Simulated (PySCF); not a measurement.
C2H4NO, charge -1, singlet, geometry from GFN2-xTB (a state made from the parent by changing its charge); DF-CAMB3LYP/cc-pVDZ in PySCF.

Here is a job for PySCF.
```python
from pyscf import gto, scf, dft

mol = gto.M(
    atom='''
C    -1.444879   -0.187095   -0.023991
N    -0.227818   -0.422264   -0.760120
C     0.865417    0.001236   -0.199836
O     1.084768    0.587142    0.878772
H    -2.132934    0.436778   -0.616608
H    -1.958683   -1.141530    0.172275
H    -1.269454    0.314972    0.939967
H     1.754431   -0.236350   -0.862011
''',
    basis='cc-pvdz',
    charge=-1,
    spin=0,
    verbose=4,
)

mf = dft.RKS(mol)
mf.xc = 'camb3lyp'
mf = mf.density_fit(auxbasis='def2-universal-jkfit')
mf.kernel()
```

Question: Predict the main parts of the log of this PySCF run.

Answer: 
```
PySCF version 2.14.0

[INPUT] verbose = 4
[INPUT] num. atoms = 8
[INPUT] num. electrons = 32
[INPUT] charge = -1
[INPUT] spin (= nelec alpha-beta = 2S) = 0
[INPUT] symmetry False subgroup None
[INPUT] Mole.unit = angstrom
[INPUT] Symbol           X                Y                Z      unit          X                Y                Z       unit  Magmom
[INPUT]  1 C     -1.444879000000  -0.187095000000  -0.023991000000 AA   -2.730425593135  -0.353558309276  -0.045336419454 Bohr   0.0
[INPUT]  2 N     -0.227818000000  -0.422264000000  -0.760120000000 AA   -0.430513626246  -0.797963312263  -1.436418621804 Bohr   0.0
[INPUT]  3 C      0.865417000000   0.001236000000  -0.199836000000 AA    1.635401113543   0.002335701490  -0.377635309829 Bohr   0.0
[INPUT]  4 O      1.084768000000   0.587142000000   0.878772000000 AA    2.049914428692   1.109537576229   1.660638405936 Bohr   0.0
[INPUT]  5 H     -2.132934000000   0.436778000000  -0.616608000000 AA   -4.030661101773   0.825390797235  -1.165220246216 Bohr   0.0
[INPUT]  6 H     -1.958683000000  -1.141530000000   0.172275000000 AA   -3.701374434841  -2.157179062975   0.325552568109 Bohr   0.0
[INPUT]  7 H     -1.269454000000   0.314972000000   0.939967000000 AA   -2.398920387734   0.595210816907   1.776280196129 Bohr   0.0
[INPUT]  8 H      1.754431000000  -0.236350000000  -0.862011000000 AA    3.315394094447  -0.446636769541  -1.628964706362 Bohr   0.0

nuclear repulsion = 113.361451091479
number of shells = 32
number of NR pGTOs = 132
number of NR cGTOs = 76
basis = cc-pvdz
ecp = {}

******** <class 'pyscf.df.df_jk.DFRKS'> ********
method = DFRKS
initial guess = minao
damping factor = 0
level_shift factor = 0
DIIS = <class 'pyscf.scf.diis.CDIIS'>
diis_start_cycle = 1
diis_space = 8
diis_damp = 0
SCF conv_tol = 1e-09
SCF conv_tol_grad = None
SCF max_cycles = 50
direct_scf = False
XC library pyscf.dft.libxc version 7.1.2
    S. Lehtola, C. Steigemann, M. J. T. Oliveira, and M. A. L. Marques,  SoftwareX 7, 1–5 (2018)
XC functionals = camb3lyp
    T. Yanai, D. P. Tew, and N. C. Handy,  Chem. Phys. Lett. 393, 51 (2004)
radial grids:
    Treutler-Ahlrichs [JCP 102, 346 (1995); DOI:10.1063/1.469408] (M4) radial grids

becke partition: Becke, JCP 88, 2547 (1988); DOI:10.1063/1.454033
pruning grids: <function nwchem_prune>
grids dens level: 3
symmetrized grids: False
atomic radii adjust function: <function treutler_atomic_radii_adjust>
small_rho_cutoff = 0
Set gradient conv threshold to 3.16228e-05
Initial guess from minao.
tot grids = 95456
******** <class 'pyscf.df.df.DF'> ********
auxbasis = def2-universal-jkfit
Create RSH-DF object <pyscf.df.df.DF object> for omega=0.33
******** <class 'pyscf.df.df.DF'> ********
auxbasis = auxmol.basis = def2-universal-jkfit
init E= -208.888311888007
  HOMO = -0.292483285498979  LUMO = -0.00183537479186935  gap/eV = 7.90893
cycle= 1 E= -208.344039884104  delta_E= 0.544  |g|= 0.882  |ddm|= 2.65
  HOMO = 0.136169007037825  LUMO = 0.298407274073404  gap/eV = 4.41473
cycle= 2 E= -208.206415806469  delta_E= 0.138  |g|= 1.26  |ddm|= 2.18
  HOMO = -0.0099365847013777  LUMO = 0.301444478383023  gap/eV = 8.47311
cycle= 3 E= -208.496926369287  delta_E= -0.291  |g|= 0.186  |ddm|= 1.38
  HOMO = -0.0356338379085068  LUMO = 0.297446387418395  gap/eV = 9.06357
cycle= 4 E= -208.503817147651  delta_E= -0.00689  |g|= 0.0625  |ddm|=  0.2
  HOMO = -0.0352183983734315  LUMO = 0.298790174160574  gap/eV = 9.08884
cycle= 5 E= -208.504595220356  delta_E= -0.000778  |g|= 0.0127  |ddm|= 0.0543
  HOMO = -0.0338558018830994  LUMO = 0.298937881389891  gap/eV = 9.05578
cycle= 6 E= -208.504635150923  delta_E= -3.99e-05  |g|= 0.00318  |ddm|= 0.0155
  HOMO = -0.0343629725886609  LUMO = 0.298964773161772  gap/eV = 9.07031
cycle= 7 E= -208.504637881865  delta_E= -2.73e-06  |g|= 0.000531  |ddm|= 0.00539
  HOMO = -0.0343541755839611  LUMO = 0.298942903878799  gap/eV = 9.06948
cycle= 8 E= -208.504638006136  delta_E= -1.24e-07  |g|= 0.000201  |ddm|= 0.00165
  HOMO = -0.0343496854694307  LUMO = 0.298964200688328  gap/eV = 9.06993
cycle= 9 E= -208.50463802065  delta_E= -1.45e-08  |g|= 7.74e-05  |ddm|= 0.000436
  HOMO = -0.0343460179181911  LUMO = 0.298960059605486  gap/eV = 9.06972
cycle= 10 E= -208.504638022989  delta_E= -2.34e-09  |g|= 1.95e-05  |ddm|= 0.000183
  HOMO = -0.0343442756914771  LUMO = 0.298960879875501  gap/eV = 9.06970
cycle= 11 E= -208.504638023134  delta_E= -1.46e-10  |g|= 4.12e-06  |ddm|= 5.27e-05
  HOMO = -0.0343440420958046  LUMO = 0.298961322575385  gap/eV = 9.06970
Extra cycle  E= -208.504638023135  delta_E= -2.27e-13  |g|= 4.98e-06  |ddm|= 1.04e-05
converged SCF energy = -208.504638023135
```
